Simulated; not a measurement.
Reactions of CH8O2Si2, SMILES `OC[SiH2]O[SiH3]`.

Isolated molecules relaxed with PBE0-D4/def2-TZVP; ΔE leaves out vibrations. CCSD(T)/CBS is the MP2 limit (def2-TZVPP, def2-QZVPP) plus CCSD(T) − MP2 in def2-TZVPP, frozen cores. This one scheme is used for every species. DFT in def2-TZVPP. def2 core potentials past Kr. For As, Te outer-core shells are correlated without core-valence functions, which leaves a few kJ/mol of doubt a bond. Scalar relativity is left out up to krypton. Each species was taken in one conformer, which may not be the lowest. Close contacts that the SMILES don't draw, and that count in the energies: O···B 1.68 Å in `BCO`.

```csv
reaction,ωB97X-V (eV),CCSD(T)/CBS(def2) (eV)
`OC[SiH2]O[SiH3]` + H₂Te → `OC[SiH2][TeH]` + `O[SiH3]`,0.62,0.55
`OC[SiH2]O[SiH3]` + BH₃ → `BCO` + `[SiH3]O[SiH3]`,-0.15,-0.15
`OC[SiH2]O[SiH3]` + H₂ → `[SiH3]O[SiH3]` + CH₃OH,-0.28,-0.27
`OC[SiH2]O[SiH3]` + H₂O → `OC[SiH2]O` + `O[SiH3]`,0.25,0.29
`OC[SiH2]O[SiH3]` + `[SiH3]N[AsH2]` → `[SiH3]N[SiH2]O[SiH3]` + `OC[AsH2]`,-0.78,-0.85
`OC[SiH2]O[SiH3]` → `C[SiH2][SiH](O)O`,-0.98,-1.04
`OC[SiH2]O[SiH3]` + `O[SiH2][AsH2]` → `OC[SiH2][SiH2]O` + `[SiH3]O[AsH2]`,1.78,1.88
`OC[SiH2]O[SiH3]` → `C[SiH](O)[SiH2]O`,-0.80,-0.85
`OC[SiH2]O[SiH3]` + H₂S → `[SiH3]O[SiH2]S` + CH₃OH,-0.77,-0.80
`OC[SiH2]O[SiH3]` + `O=CO[SiH2][SiH3]` → `[SiH3]O[SiH2][SiH3]` + `O=CO[SiH2]CO`,0.09,0.08
```

Largest T1 diagnostic: 0.016, for `O=CO[SiH2][SiH3]`.

Wall times of runs on species here (2 to 14 atoms): PBE0-D4/def2-TZVPP single point (24 runs), 0.05 to 5.5 s each on 2 to 4 threads, plus one NVIDIA H100 GPU for 2 of the runs; PBE0-D4/def2-TZVP vibrational analysis (18 runs), 0.15 s to 3.7 min each on 2 to 4 threads. They ran on various AMD EPYC, Arm Neoverse and Intel Xeon processors (where recorded). Some hosts and some GPUs were shared, so the times are rough. The program was a development build.
